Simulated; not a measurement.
Values are calculated unless marked as measured or tabulated.
Q: Ionisation of Th3+, [Rn] 5f1, to Th4+, [Rn], under several functionals. Dirac Kohn-Sham, spin-unpolarised, spherical densities, finite nucleus; open shells fill j = l - 1/2 first; a radial shooting solver on a logarithmic mesh with Libxc functionals. The NIST Atomic Spectra Database gives 28.65 eV (measured). Rank these functionals by the error of their Delta-SCF ionisation energy: LDA (Slater exchange, VWN5 correlation); BP86; LDA (Slater exchange, Perdew-Zunger correlation); exchange-only PBE; PW91; exchange-only B88; PBE.

A: From best to worst: exchange-only B88 28.090 eV (-0.558); exchange-only PBE 28.081 eV (-0.567); PBE 29.403 eV (+0.755); PW91 29.475 eV (+0.827); BP86 29.500 eV (+0.852); LDA (Slater exchange, Perdew-Zunger correlation) 29.661 eV (+1.013); LDA (Slater exchange, VWN5 correlation) 29.671 eV (+1.023). Spin polarisation and multiplet splitting are left out, so open shells lie too high by an amount that depends on their filling.

Beside tabulated values, note that spin-unpolarised runs miss the spin-polarisation part of the exchange energy of open shells.

Time and hardware: 14 timed runs behind this took 0.15 to 0.19 s of wall time each (median 0.17 s), on one thread (processor not recorded).
